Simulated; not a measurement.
**Which method gave which barrier?**

Saddle point of CH$_{5}$ClGaN, closed shell (CH₅ClGaN ([CH3][Ga]([NH2])[Cl]) → CH₂ClGa ([CH2][Ga][Cl]) + NH₃ (still joined by a long Ga–N bond); bonds formed: N2–H4; bonds broken: C3–H4; bonds weakened to dative contacts: Ga1–N2), PBE0-D4/def2-TZVP structure:

Ga1  (-0.432, 0.705, 0.674)
N2  (1.272, -0.181, 0.017)
C3  (-1.224, -0.371, -0.671)
H4  (0.273, -0.725, -0.534)
Cl5  (-0.231, 1.678, 2.565)
H6  (1.979, 0.303, -0.523)
H7  (1.736, -0.818, 0.653)
H8  (-1.131, 0.145, -1.636)
H9  (-2.242, -0.736, -0.545)
(Å)

Basis: def2-TZVPP, with def2-QZVPP for the basis limit; cores frozen in the correlated methods. Filled d shells of the heavier atoms are correlated. The def2 sets are not built for correlating such inner shells, so the correlated values are less sure here. B3LYP uses VWN-RPA correlation. Extrapolation: Hartree–Fock as exp(−7.88 √X), correlation as X^−2.97. Four methods, as single points on the PBE0-D4 structures, gave these electronic barriers from the start structure: 63.58, 68.41, 70.90, 85.99 kcal/mol.

The methods were, in alphabetical order, B3LYP-D4, BLYP-D4, CCSD(T), HF. Which gave which? (Judge from chemistry; the calculation decides.)

By the calculation: BLYP-D4 63.58; B3LYP-D4 68.41; CCSD(T) 70.90; HF 85.99 kcal/mol. For comparison, CCSD(T) at an estimated basis limit (MP2 extrapolated from triple and quadruple zeta, plus CCSD(T) − MP2 in triple zeta) gives 71.09 kcal/mol.

The T1 diagnostic stays at or below 0.014. The restricted Hartree–Fock reference is unstable towards an unrestricted one at one or more of these structures.

Labels in which every atom is bracketed show which atoms are joined, not bond orders.

For scale, one of the runs: CCSD(T)/def2-TZVPP, 222 basis functions, launched by `dft run in.yaml --threads 4 --pin off --events-out ev --progress --plain --max-ram 9574MiB`. Hardware: 4 CPU threads of an Arm Neoverse N1, shared host. Wall time 3 min; peak host memory 3.5 GiB.
